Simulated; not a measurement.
One change: `C[N](C)[Ga]([OH])[F]` becomes `C[N](C)[Ga]([F])[Br]`.

PBE0-D4/def2-TZVP geometries, multiplicity 1. Each molecule was computed in one conformer, which needn't be the lowest.

Scalar relativity is left out up to krypton.

```
                                          property  `C[N](C)[Ga]([OH])[F]`
             HOMO–LUMO gap (B3LYP/def2-TZVPP) / eV                    5.41
                 HOMO energy (PBE/def2-TZVPP) / eV                   -5.33
                LUMO energy (PBE0/def2-TZVPP) / eV                   -0.66
size of the dipole moment (ωB97M-V/def2-TZVPP) / D                    1.26
                 LUMO energy (PBE/def2-TZVPP) / eV                   -1.62
    size of the dipole moment (PBE/def2-TZVPP) / D                    1.34
```

Q: What does the change do to each property? (Best estimate.)

A: The calculation gave: 
| property | `C[N](C)[Ga]([F])[Br]` | shift |
| --- | --- | --- |
| HOMO–LUMO gap (B3LYP/def2-TZVPP) / eV | 5.27 | -0.14 |
| HOMO energy (PBE/def2-TZVPP) / eV | -5.62 | -0.29 |
| LUMO energy (PBE0/def2-TZVPP) / eV | -1.09 | -0.43 |
| size of the dipole moment (ωB97M-V/def2-TZVPP) / D | 2.71 | 1.45 |
| LUMO energy (PBE/def2-TZVPP) / eV | -2.04 | -0.42 |
| size of the dipole moment (PBE/def2-TZVPP) / D | 2.78 | 1.44 |

With PBE0 the HOMO falls by 0.25 eV and the LUMO falls by 0.43 eV, so the gap narrows by about 0.18 eV. PBE moves the HOMO by -0.29 eV and ωB97M-V by -0.24 eV. Dipoles are sizes alone; their direction can turn.

B3LYP here is the variant with VWN-RPA as its local correlation; programs differ in this.

Spin–orbit coupling is left out; it splits and shifts lone-pair levels of the heavy atoms by tenths of an eV.

Positive LUMOs are unbound, so they and the gaps depend on the basis.

Wall times of runs on species here (12 to 13 atoms): PBE0-D4/def2-TZVPP single point (2 runs), 2.2 to 6.5 s each; wB97M-V/def2-TZVPP single point (2 runs), 6.5 s each; B97M-V/def2-TZVPP single point, 7.5 s; PBE0-D4/def2-TZVP relaxation (2 runs), 27 to 32 s each; PBE0-D4/def2-TZVP vibrational analysis, 2 min. They ran on one NVIDIA H100 GPU, with 2 threads of AMD EPYC 7R13 (where recorded). Some hosts and some GPUs were shared, so the times are rough. The program was a development build.
